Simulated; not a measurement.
Reactions of CH9AlSiSn (`[CH3][SnH]([AlH2])[SiH3]`).

Computed with an electronic-structure code on PBE0-D4/def2-TZVP structures; ΔE is electronic, products minus reactants. CBS: MP2 limit from def2 TZ/QZ plus the TZ coupled-cluster correction, frozen cores. This one scheme is used for every species, atoms too. No spin–orbit coupling; open shells (•) take unrestricted orbitals. Spin–orbit coupling would lower the free atoms: a little for Al, C, Si; strongly for Sn. def2 core potentials past Kr. Bonds to Sn are less sure, by a few kJ/mol each and by 10 to 20 or more in all where they break to atoms, as the def2 sets lack core-valence functions. Each species was taken in one conformer, which may not be the lowest.

Problem. Order these by ΔE at CCSD(T)/CBS, lowest first. (An estimate is asked.)
A. `[CH3][SnH]([AlH2])[SiH3]` + `BOC[SiH](F)F` → `F[SiH](F)C[O][AlH2]` + `[BH2][SnH]([CH3])[SiH3]`
B. `[CH3][SnH]([AlH2])[SiH3]` + `OB(F)F` → `FB(F)O[SiH3]` + `[CH3][SnH2][AlH2]`
C. `[CH3][SnH]([AlH2])[SiH3]` + CH₃SH → `C[S][AlH2]` + `[CH3][SnH2][SiH3]`
D. `[CH3][SnH]([AlH2])[SiH3]` → Al• + C• + 9 H• + Si• + Sn•
E. `[CH3][SnH]([AlH2])[SiH3]` + `O[SiH2]S` → `[AlH2][O][SiH2]S` + `[CH3][SnH2][SiH3]`
F. `[CH3][SnH]([AlH2])[SiH3]` + H₂O → `[CH3][SnH]([OH])[AlH2]` + SiH₄
G. `[CH3][SnH]([AlH2])[SiH3]` + `CC1=CC1` → `[CH3][SnH2][SiH3]` + `CC1=[C]([AlH2])C1`

Solution. E (-1.21 eV), C (-0.71 eV), B (-0.53 eV), G (+0.02 eV), F (+0.15 eV), A (+0.65 eV), D (+38.85 eV).

Largest T1 diagnostic: 0.018, for Al•.

Wall-clock times of runs on species here (3 to 13 atoms): PBE0-D4/def2-TZVP relaxation (17 runs), 0.8 s to 3.6 min each; PBE0-D4/def2-TZVP vibrational analysis (12 runs), 0.8 s to 3.9 min each. They ran on 2 to 4 threads of various AMD EPYC, Arm Neoverse and Intel Xeon processors (where recorded). Some hosts were shared, so the times are rough. The program was a development build.
